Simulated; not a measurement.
Reactions of `B[CH2][GeH2][F]`.

Computed with an electronic-structure code on PBE0-D4/def2-TZVP structures; ΔE is electronic, products minus reactants. CCSD(T)/CBS is the MP2 limit (def2-TZVPP, def2-QZVPP) plus CCSD(T) − MP2 in def2-TZVPP, frozen cores. This one scheme is used for every species, atoms too. DFT in def2-TZVPP. B3LYP here is the variant with VWN-RPA as its local correlation; programs differ in this. No spin–orbit coupling; open shells (•) take unrestricted orbitals. Spin–orbit coupling would lower the free atoms: a little for B, C, F; clearly for Ge. Bonds to Ge, Se are less sure, by a few kJ/mol each and by 10 to 20 or more in all where they break to atoms, as the def2 sets lack core-valence functions. Scalar relativity is left out up to krypton. Each species was taken in one conformer, which may not be the lowest.

| reaction | B2PLYP (kJ/mol) | ωB97M-V (kJ/mol) | B3LYP-D4 (kJ/mol) | HF/CBS(def2) (kJ/mol) | CCSD(T)/CBS(def2) (kJ/mol) |
| --- | --- | --- | --- | --- | --- |
| `B[CH2][GeH2][F]` → `[BH2][GeH]([CH3])[F]` | 32 | 34 | 31 | 31 | 30 |
| `B[CH2][GeH2][F]` + H₂ → `B[CH2][GeH3]` + H–F | 44 | 43 | 44 | 47 | 36 |
| `B[CH2][GeH2][F]` + `BCS` → `BC[S][GeH2][F]` + `BC` | -49 | -48 | -52 | -51 | -46 |
| `B[CH2][GeH2][F]` + `BO` → `B[O][GeH2][F]` + `BC` | -32 | -27 | -30 | -48 | -24 |
| `B[CH2][GeH2][F]` + `BO[SiH2][GeH3]` → `BO[SiH2][GeH2][F]` + `B[CH2][GeH3]` | 12 | 14 | 11 | 12 | 16 |
| `B[CH2][GeH2][F]` + `C=CCC(F)Cl` → `BCC(F)Cl` + `C=C[CH2][GeH2][F]` | 15 | 16 | 15 | 12 | 17 |
| `B[CH2][GeH2][F]` + `NBCN` → `B[CH2][GeH2][NH2]` + `NCBF` | 46 | 44 | 46 | 50 | 41 |
| `B[CH2][GeH2][F]` → B• + C• + F• + Ge• + 6 H• | 3376 | 3405 | 3401 | 2602 | 3408 |
| `B[CH2][GeH2][F]` + H₂Se → `B[CH2][GeH2][SeH]` + H–F | 9 | 5 | 4 | 27 | -6 |
| `B[CH2][GeH2][F]` + SiH₄ → `B[CH2][GeH2][SiH3]` + H–F | 58 | 48 | 50 | 95 | 38 |

Largest T1 diagnostic: 0.014, for B•.

Wall-clock times of runs on species here (2 to 13 atoms): PBE0-D4/def2-TZVPP single point (22 runs), 0.05 to 4.7 s each; B97M-V/def2-TZVPP single point (14 runs), 0.15 to 13 s each; MP2/def2-QZVPP single point (16 runs), 12 to 39 s each; CCSD(T)/def2-TZVPP single point (22 runs), 0.1 s to 6.4 min each. They ran on 2 to 4 threads of various AMD EPYC, Arm Neoverse and Intel Xeon processors (where recorded). Some hosts were shared with other jobs. The program was a development build.
